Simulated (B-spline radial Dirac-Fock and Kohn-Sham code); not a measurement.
**Core-hole lifetimes of S²⁻**

System: sulfur as S²⁻ in the configuration 1s2 2s2 2p6 3s2 3p6, inside a Watson sphere of charge +2 and radius 2.208 Å (a model of the Madelung potential; inside it an electron's potential energy is lowered by 13.0 eV).

Input file task.json (cfg lists n, l and occupation; rrms is the nuclear radius in fm):

```json
{"items": [{
  "Z": 16,
  "q": -2,
  "cfg": [[1, 0, 2], [2, 0, 2], [2, 1, 6], [3, 0, 2], [3, 1, 6]],
  "A": 32,
  "rrms": 3.2611,
  "watson": [2, 2.208],
  "do": ["binding", "quiet", "decay"],
  "holes": ["K", "L1", "L2", "L3", "M1", "M2", "M3"]
}]}
```

Run with: `python xray_run.py task.json out`

These are calculated numbers from a radial B-spline solver; the model is independent-particle radiative and Coulomb Auger rates from relativistic LDA hole-state orbitals, with Dirac-Fock energies.

Partial widths are in eV. Coster-Kronig decay leaves a hole in the same principal shell; its rates are the weakest part of the model, often 1.5 to 2.5 times too large and more for N holes. Holes without an open Auger channel, or with an unreliable SCF state, are not listed.

```tsv
hole	radiative	Auger	Coster-Kronig	total	fluorescence yield	lifetime (fs)
1s	0.0436	0.501	0	0.545	0.0800	1.21
2s	0.000131	0.0816	1.95	2.03	6.44e-05	0.324
2p1/2	1.01e-05	0.0936	0	0.0936	0.000108	7.03
2p3/2	1.02e-05	0.0938	0	0.0938	0.000109	7.02
```
